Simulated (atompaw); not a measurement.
## PBE PAW (atompaw) dataset for Sb, scalar-relativistic all-electron reference.

```json
{"Element": "antimony (Sb)", "Generator": "atompaw 4.2.0.5", "Type": "PAW", "Functional": "PBE", "Relativity": "scalar-relativistic", "Frozen core": "[Ar] 3d10", "Valence charge": "23", "Reference configuration": "4s2 4p6 4d10 5s2 5p3", "Partial waves": "4s (bound): rc 1.20 bohr; 5s (bound): rc 1.35 bohr; 4p (bound): rc 1.35 bohr; 5p (bound): rc 1.35 bohr; 4d (bound): rc 1.35 bohr; 4d channel at -1.8 Ry: rc 1.35 bohr", "Local potential": "bessel scheme, radius 0.90 bohr", "Core correction": "smooth core density matched at 1.00 bohr", "Augmentation charge": "sinc compensation charge, radius 1.10 bohr; PAW radius 1.35 bohr; waves and projectors: custom rrkj vanderbiltortho"}
```

All-electron outer shells of the reference configuration (PBE, scalar-relativistic, ld1.x):

| shell | level (eV) | outermost node (bohr) | outermost maximum (bohr) |
| --- | --- | --- | --- |
| 3p | -750.40 | 0.13 | 0.29 |
| 3d | -515.87 | – | 0.24 |
| 4s | -148.83 | 0.39 | 0.73 |
| 4p | -101.79 | 0.39 | 0.76 |
| 4d | -33.51 | 0.38 | 0.84 |
| 5s | -12.83 | 0.95 | 1.90 |
| 5p | -4.83 | 1.04 | 2.35 |

What the tests gave:

| Quantity | Value |
| --- | --- |
| Cutoffs needed | 90 Ry and 160 Ry (the cutoffs (Ry, on a coarse ladder) from which the occupation-weighted sum of valence levels, in a spherical-Bessel basis at the reference potential, stays within 10 and 1 mRy of its value at 400 Ry) |
| Ghost test | no extra level below or beside the all-electron valence levels (s, p, d, f tested) (spherical-Bessel basis up to 400 Ry, 20 bohr box) |
| Lowest eigenvalue of the overlap operator | 0.03 (p channel) |
| Overlap eigenvalues printed by atompaw (projector basis) | 0.0641, 0.0681, 0.445, 16.9, 19.8, 2.02e+04 |
| Share of each valence orbital outside the PAW sphere | 4s 3 %, 5s 90 %, 4p 6 %, 5p 96 %, 4d 19 % |

Generation and tests took about 3.2 s on one core of a shared server CPU.
